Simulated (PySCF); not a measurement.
Species: 5-fluoro-m-xylene, C₈H₉F.
Numbering: `[CH3:1][c:2]1[cH:3][c:4]([CH3:5])[cH:6][c:7]([F:8])[cH:9]1` (hydrogens: H10, H11, H12 on C1; H13 on C3; H14, H15, H16 on C5; H17 on C6; H18 on C9)

Structure used (PBE0-D3(BJ)/def2-SVP), in Å, numbered top down from 1:
```
atom  x, y, z in Å
C1     2.354   -0.801    0.006
C2     0.976   -0.205    0.010
C3    -0.162   -1.014    0.087
C4    -1.454   -0.477    0.064
C5    -2.659   -1.366    0.184
C6    -1.604    0.908   -0.045
C7    -0.472    1.709   -0.121
F8    -0.622    3.031   -0.226
C9     0.810    1.181   -0.094
H10    3.048   -0.214    0.625
H11    2.348   -1.834    0.382
H12    2.769   -0.822   -1.016
H13   -0.038   -2.097    0.168
H14   -2.463   -2.366   -0.228
H15   -2.945   -1.497    1.241
H16   -3.527   -0.942   -0.340
H17   -2.590    1.377   -0.070
H18    1.665    1.857   -0.156
```

Level: PBE0/def2-SVPD in PySCF, non-relativistic, on one gas-phase PBE0-D3(BJ)/def2-SVP geometry that isn't relaxed in the solvent. The solvent is an IEF-PCM continuum (Bondi radii, 1.10 Å for H, scaled by 1.2), and excitations are vertical TDDFT with non-equilibrium linear response and a frozen core. Specific hydrogen bonds and non-electrostatic terms are outside this model.

```
run  E − E(gas) (kcal/mol)  HOMO (eV)  HOMO–LUMO gap (eV)  dipole (D)  lowest singlet (eV)  static polarisability (au)
gas                   0.00      -6.97                6.57        1.90                 5.25                        94.5
  P                  -1.47      -6.97                6.60        2.17                 5.25                       109.0
  Q                  -2.83      -7.00                6.63        2.41                 5.27                       124.7
```

Task: The runs were made in benzene and dichloromethane. Which run belongs to which solvent?

Result: P = benzene, Q = dichloromethane. The dielectric constants are 2.271 (benzene), 8.93 (dichloromethane), and the energy falls further as ε rises. The optical constants n² used for the excitations are 2.25, 2.03 in the same order. In this model the ground state sees the solvent through ε alone.

Task: How constant is the ratio of the lowering to (ε − 1)/(2ε + 1)?

Result: 
```csv
solvent,(ε − 1)/(2ε + 1),E − E(gas) (kcal/mol),ratio (kcal/mol),polarisation term (kcal/mol)
benzene,0.229,-1.47,-6.4,-1.56
dichloromethane,0.420,-2.83,-6.7,-3.20
```

The ratio changes by +5.1 % in size from benzene to dichloromethane. The polarisation term is half the interaction of the solute with the induced surface charges.

Run times: 3 timed runs behind this (TDDFT PBE0/def2-SVPD; inputs of 18 atoms) took 1.8 to 2.1 min of wall time each, on one thread (processor not recorded).
